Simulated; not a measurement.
Consider the ligand exchange at a B–N bond: `BN[SiH]([SiH3])S` + `C[NH][ZnH]` → `B[N](C)[ZnH]` + `N[SiH]([SiH3])S`.

Isolated molecules relaxed with PBE0-D4/def2-TZVP; ΔE leaves out vibrations. CBS: MP2 limit from def2 TZ/QZ plus the TZ coupled-cluster correction, frozen cores. DFT in def2-TZVPP. Scalar relativity is left out up to krypton. One conformer a species, not always the lowest.

`BN[SiH]([SiH3])S`:

Z-matrix (Å, degrees):
```
Si
N 1 1.746
S 1 2.142 2 112.0
Si 1 2.337 2 110.3 3 123.4
H 1 1.487 2 109.5 3 -112.0
B 2 1.398 1 126.4 3 -118.6
H 2 1.012 1 116.4 3 59.5
H 3 1.344 1 94.9 2 68.5
H 4 1.488 1 106.8 2 175.1
H 4 1.486 1 112.7 2 55.3
H 4 1.487 1 109.7 2 -67.1
H 6 1.200 2 118.9 1 -0.5
H 6 1.197 2 120.1 1 179.3
```

`C[NH][ZnH]`:

Cartesian coordinates in Å:
```
C -0.095 -0.012 -1.082
N 0.528 -0.117 0.217
Zn -0.229 0.111 1.844
H -0.048 -0.950 -1.653
H -1.154 0.239 -0.982
H 0.354 0.773 -1.707
H 1.506 -0.347 0.148
H -0.861 0.302 3.215
```

`B[N](C)[ZnH]`:

```xyz
10

B    -0.722   -0.467    1.094
N    -0.066   -0.023   -0.042
C     1.256    0.563   -0.015
Zn   -1.164   -0.321   -1.500
H    -1.830   -0.944    0.958
H    -0.229   -0.393    2.189
H     1.637    0.591    1.011
H     1.964   -0.010   -0.622
H     1.251    1.588   -0.401
H    -2.096   -0.583   -2.673
```

`N[SiH]([SiH3])S`:

Z-matrix (Å, degrees):
```
Si
Si 1 2.339
S 1 2.161 2 107.6
N 1 1.713 2 110.4 3 120.9
H 1 1.487 2 112.3 3 -120.7
H 2 1.488 1 112.1 3 168.7
H 2 1.489 1 109.6 3 47.9
H 2 1.489 1 109.2 3 -70.7
H 3 1.344 1 94.9 2 -47.7
H 4 1.007 1 120.7 2 -53.7
H 4 1.007 1 120.1 2 159.7
```

```tsv
level	ΔE (kcal/mol)
ωB97M-V	-4.2
HF/def2-TZVPP	-4.3
```

(1) What does CCSD(T)/CBS give? (Best estimate.)

Largest T1 diagnostic among the species: 0.016.

## Answers

(1) The program gave: -4.5 kcal/mol. The listed levels differ from it by 0.3, 0.2 kcal/mol.

Wall-clock times of runs on species here (8 to 13 atoms): PBE0-D4/def2-TZVPP single point (4 runs), 1.6 to 4.3 s each on 2 to 4 threads; wB97M-V/def2-TZVPP single point (4 runs), 5.5 to 15 s each on 2 to 4 threads; PBE0-D4/def2-TZVP relaxation (4 runs), 19 to 55 s each on 2 to 4 threads; CCSD(T)/def2-TZVPP single point (2 runs), 72 s to 3.9 min each on 4 threads. They ran on various AMD EPYC, Arm Neoverse and Intel Xeon processors. The hosts were shared, so the times are rough. The program was a development build.
